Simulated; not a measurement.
Problem. Species: Bk3+. Configuration: [Rn] 5f8. Calculated with a radial shooting solver on a logarithmic mesh with Libxc functionals: scalar-relativistic Kohn-Sham, PBE, spin-polarised, spherical densities, point nucleus; open shells are filled with parallel spins first (spin-orbit coupling, left out, can overturn this in heavy ions). Some entries of the table are withheld. Estimate them.

| orbital | occ. | eigenvalue (hartree) | r(max) (bohr) | <r^2> (bohr^2) |
|---|---|---|---|---|
| 1s down | 1 | -4865.649 | 0.007334 | 0.0002237 |
| 1s up | 1 | -4865.649 | 0.007334 | 0.0002237 |
| 2s up | 1 | -929.4788 | 0.04435 | 0.003321 |
| 2s down | 1 | -929.4781 | 0.04435 | 0.003321 |
| 2p up | 3 | -755.8596 | 0.03857 | 0.003069 |
| 2p down | 3 | -755.8588 | 0.03857 | 0.003069 |
| 3s up | 1 | -239.4041 | 0.1260 | 0.02130 |
| 3s down | 1 | -239.3761 | 0.1260 | 0.02130 |
| 3p up | 3 | -191.8612 | 0.1303 | 0.02341 |
| 3p down | 3 | -191.8316 | 0.1303 | 0.02340 |
| 3d up | 5 | -154.2410 | 0.1068 | 0.01958 |
| 3d down | 5 | -154.2178 | 0.1068 | 0.01958 |
| 4s up | 1 | -63.63459 | 0.2799 | 0.09719 |
| 4s down | 1 | -63.61676 | 0.2800 | 0.09720 |
| 4p up | 3 | -48.15497 | 0.3021 | 0.1153 |
| 4p down | 3 | -48.14037 | 0.3021 | 0.1153 |
| 4d up | 5 | -33.84020 | 0.3047 | 0.1250 |
| 4d down | 5 | -33.82388 | 0.3047 | 0.1250 |
| 4f up | 7 | -19.09474 | 0.2619 | 0.1203 |
| 4f down | 7 | -19.06819 | 0.2620 | 0.1202 |
| 5s up | 1 | -15.28898 | 0.5740 | 0.4038 |
| 5s down | 1 | -15.20233 | 0.5732 | 0.4020 |
| 5p up | 3 | -10.39766 | 0.6413 | 0.5190 |
| 5p down | 3 | -10.28499 | 0.6400 | 0.5162 |
| 5d up | 5 | (1) | 0.7180 | 0.7058 |
| 5d down | 5 | (2) | 0.7158 | 0.7028 |
| 6s up | 1 | -3.07915 | 1.203 | 1.907 |
| 6s down | 1 | -2.95664 | 1.208 | 1.944 |
| 6p up | 3 | -1.89401 | (3) | 2.915 |
| 6p down | 3 | -1.80539 | (4) | 3.016 |
| 5f up | 7 | -1.22138 | 0.8902 | (5) |
| 5f down | 1 | -1.08957 | 0.8889 | (6) |

Solution. 
(1) 5d up eigenvalue (hartree): -5.58874
(2) 5d down eigenvalue (hartree): -5.45472
(3) 6p up r(max) (bohr): 1.445
(4) 6p down r(max) (bohr): 1.460
(5) 5f up <r^2> (bohr^2): 1.591
(6) 5f down <r^2> (bohr^2): 1.692

The run behind this took 0.4 s of wall time on one thread (processor not recorded).
